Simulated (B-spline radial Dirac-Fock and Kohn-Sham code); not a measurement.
# Electron momentum distribution of Bh²⁹⁺: Compton profiles

System: Bh²⁹⁺ in the configuration [Xe] 4f14 5d10 (predicted ground configuration).

Level of theory: the impulse approximation on Dirac-Fock orbitals of the configuration average with a finite nucleus; a B-spline atomic structure program. pz is in atomic units of momentum; subshell profiles are per electron, for a selection of subshells; open shells are spread over both j values by their weights.

| pz | J total | J 3s1/2 | J 4p3/2 | J 4d5/2 | J 5d5/2 |
| --- | --- | --- | --- | --- | --- |
| 0 | 4.043 | 0.0462 | 0.0631 | 0.0475 | 0.0942 |
| 0.4 | 4.033 | 0.0461 | 0.0631 | 0.0475 | 0.0942 |
| 0.5 | 4.028 | 0.0460 | 0.0630 | 0.0475 | 0.0942 |
| 0.6 | 4.022 | 0.0460 | 0.0630 | 0.0475 | 0.0942 |
| 0.8 | 4.004 | 0.0458 | 0.0630 | 0.0475 | 0.0942 |
| 1 | 3.982 | 0.0457 | 0.0630 | 0.0475 | 0.0942 |
| 1.2 | 3.954 | 0.0455 | 0.0629 | 0.0475 | 0.0941 |
| 1.4 | 3.920 | 0.0452 | 0.0629 | 0.0475 | 0.0940 |
| 1.6 | 3.879 | 0.0449 | 0.0627 | 0.0475 | 0.0937 |
| 1.8 | 3.831 | 0.0446 | 0.0625 | 0.0475 | 0.0933 |
| 2 | 3.776 | 0.0443 | 0.0623 | 0.0474 | 0.0926 |
| 2.5 | 3.605 | 0.0432 | 0.0613 | 0.0474 | 0.0893 |
| 3 | 3.393 | 0.0420 | 0.0597 | 0.0473 | 0.0831 |
| 4 | 2.893 | 0.0391 | 0.0544 | 0.0465 | 0.0623 |
| 5 | 2.416 | 0.0356 | 0.0464 | 0.0447 | 0.0376 |
| 7 | 1.801 | 0.0279 | 0.0275 | 0.0369 | 0.00994 |
| 10 | 1.272 | 0.0169 | 0.00902 | 0.0196 | 0.00658 |
| 15 | 0.6694 | 0.00619 | 0.00511 | 0.00396 | 0.00204 |
| 20 | 0.3916 | 0.00359 | 0.00348 | 0.00221 | 0.000586 |
| 30 | 0.1662 | 0.00310 | 0.000527 | 0.00152 | 0.000435 |
| 40 | 0.08294 | 0.00153 | 0.000362 | 0.000552 | 0.000169 |
| 60 | 0.02814 | 0.000186 | 0.000189 | 5.78e-05 | 1.79e-05 |
| 100 | 0.007232 | 9.67e-05 | 2.05e-05 | 1.41e-06 | < 1e-6 |

J(0) = 4.043. The 5d5/2 subshell gives the largest part, 14 %.

Mean momentum ⟨p⟩ by subshell (a.u.): 1s1/2 155, 2s1/2 54.8, 2p1/2 70.1, 2p3/2 49.5, 3s1/2 26.1, 3p1/2 30.9, 3p3/2 24.9, 3d3/2 29.8, 3d5/2 28.3, 4s1/2 14.1, 4p1/2 15.9, 4p3/2 13.5, 4d3/2 15.3, 4d5/2 14.7, 4f5/2 16.4, 4f7/2 16.1, 5s1/2 7.84, 5p1/2 8.54, 5p3/2 7.55, 5d3/2 8.13, 5d5/2 7.87.

Values without a named source are computed, but for edge energies of neutral atoms, which are taken from tables.
